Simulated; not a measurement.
Reactions of `[CH3][AlH][O][SiH2]C`.

Program: an electronic-structure code. Geometries: PBE0-D4/def2-TZVP. ΔE: electronic, gas phase. CCSD(T)/CBS adds triple-zeta CCSD(T) − MP2 to the extrapolated MP2 energy (def2 sets, frozen cores). This one scheme is used for every species. Elements past krypton have def2 core potentials. For Ge, I, Li, Se outer-core shells are correlated without core-valence functions, which leaves a few kJ/mol of doubt a bond. Scalar relativity is left out up to krypton. One conformer a species, not always the lowest. Close contacts that the SMILES don't draw, and that count in the energies: O···B 1.66 Å in `BC(O)O`.

| reaction | MP2/CBS(def2) (kcal/mol) |
| --- | --- |
| `[CH3][AlH][O][SiH2]C` + NH₃ → `C[SiH2]N` + `[CH3][AlH][OH]` | 16.4 |
| `[CH3][AlH][O][SiH2]C` → `C[C](O)([AlH2])[SiH3]` | 106.0 |
| `[CH3][AlH][O][SiH2]C` + `BC(O)O` → `C[SiH2]C(O)O` + `B[O][AlH][CH3]` | -1.4 |
| `[CH3][AlH][O][SiH2]C` + ethylene → `C=[CH][AlH][CH3]` + `C[SiH2]O` | 38.6 |
| `[CH3][AlH][O][SiH2]C` + `[Li][SH]` → `[Li][S]C` + `[CH3][AlH][O][SiH3]` | 21.0 |
| `[CH3][AlH][O][SiH2]C` + H₂ → `[CH3][AlH2]` + `C[SiH2]O` | 38.2 |
| `[CH3][AlH][O][SiH2]C` + `[BH2][GeH2][F]` → `[BH2][AlH][O][SiH2]C` + `[CH3][GeH2][F]` | 6.8 |
| `[CH3][AlH][O][SiH2]C` + HI → `[CH3][AlH][I]` + `C[SiH2]O` | -1.2 |
| `[CH3][AlH][O][SiH2]C` + `O[SiH](F)F` → `[CH3][AlH][O][SiH](F)F` + `C[SiH2]O` | -1.2 |
| `[CH3][AlH][O][SiH2]C` + `C[SeH]` → `C[SiH2][Se]C` + `[CH3][AlH][OH]` | 10.2 |

(1) Give the CCSD(T)/CBS values in the same order. (Best estimate.)

Largest T1 diagnostic: 0.013, for `B[O][AlH][CH3]`.

Answers

(1) The program gave: 16.6, 103.0, -2.6, 38.5, 21.0, 36.4, 6.2, 0.4, -1.4, 11.5 kcal/mol.

Wall-clock times of runs on species here (2 to 14 atoms): PBE0-D4/def2-TZVP relaxation (25 runs), 0.15 s to 1.7 min each; PBE0-D4/def2-TZVP vibrational analysis (21 runs), 0.15 s to 3.6 min each. They ran on 2 to 4 threads of various AMD EPYC, Arm Neoverse and Intel Xeon processors (where recorded). Some hosts were shared with other jobs. The program was a development build.
